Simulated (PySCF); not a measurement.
# A survey of 19F NMR shifts

PySCF calculation with GFN2-xTB geometry and PBE0/pcSseg-1 with gauge-including orbitals; non-relativistic, one computed conformer, isolated molecule, fast rotation and ring inversion assumed for equivalent nuclei.

Shieldings were converted by a linear fit to measured shifts: 19F (scatter 6.0 ppm rms, 7.0 ppm with the 5 outliers that the fit left out vs CFCl3, solution or neat liquid, with a term for F on sp3 carbon). A few per cent of atoms miss by over 2 rms, more outside the fitted compound classes.

Task: Give the 19F shifts of `N=C(C(F)(F)F)C(F)(F)F`, `FC1=COC=C(C(F)(F)F)O1`, `FC1=C(C(F)(F)F)OC=CO1`, `FC1(F)[C@@H]2CC(=S)[C@H]1C2`.

Result: 
```json
{"compound": "[NH:1]=[C:2]([C:3]([F:4])([F:5])[F:6])[C:7]([F:8])([F:9])[F:10]", "environment": "F4/5/6: fluorine of a CF3 group (×3)", "δ (ppm)": "-70.9"}
{"compound": "[NH:1]=[C:2]([C:3]([F:4])([F:5])[F:6])[C:7]([F:8])([F:9])[F:10]", "environment": "F8/9/10: fluorine of a CF3 group (×3)", "δ (ppm)": "-72.8"}
{"compound": "[F:1][C:2]1=[CH:3][O:4][CH:5]=[C:6]([C:7]([F:8])([F:9])[F:10])[O:11]1", "environment": "F8/9/10: fluorine of a CF3 group (×3)", "δ (ppm)": "-73.5"}
{"compound": "[F:1][C:2]1=[CH:3][O:4][CH:5]=[C:6]([C:7]([F:8])([F:9])[F:10])[O:11]1", "environment": "F1: vinylic fluorine", "δ (ppm)": "-125.4"}
{"compound": "[F:1][C:2]1=[C:3]([C:4]([F:5])([F:6])[F:7])[O:8][CH:9]=[CH:10][O:11]1", "environment": "F5/6/7: fluorine of a CF3 group (×3)", "δ (ppm)": "-68.5"}
{"compound": "[F:1][C:2]1=[C:3]([C:4]([F:5])([F:6])[F:7])[O:8][CH:9]=[CH:10][O:11]1", "environment": "F1: vinylic fluorine", "δ (ppm)": "-112.7"}
{"compound": "[F:1][C:2]1([F:3])[C@@H:4]2[CH2:5][C:6](=[S:7])[C@H:8]1[CH2:9]2", "environment": "F3: fluorine of a CF2 group", "δ (ppm)": "-96.7"}
{"compound": "[F:1][C:2]1([F:3])[C@@H:4]2[CH2:5][C:6](=[S:7])[C@H:8]1[CH2:9]2", "environment": "F1: fluorine of a CF2 group", "δ (ppm)": "-134.7"}
```

Task: Order these by 19F shift, lowest first.
A. FC(F)(F)[C@@H]1C[SiH2]N[SiH2]1
B. FC(F)C1=CC(=S)CC1
C. CO[C@@H](F)CC#N

Result: C (-124.2 ppm, fluorine on an sp3 carbon), B (-113.9 ppm, fluorine of a CF2 group), A (-65.2 ppm, fluorine of a CF3 group).

Timing: 7 timed runs behind this (PBE0/pcSseg-1 NMR shielding; inputs of 11 to 17 atoms) needed 18 to 54 s of wall time each (median 32 s), on one thread of various Arm Neoverse and Intel Xeon processors (where recorded). Some hosts were shared with other jobs.
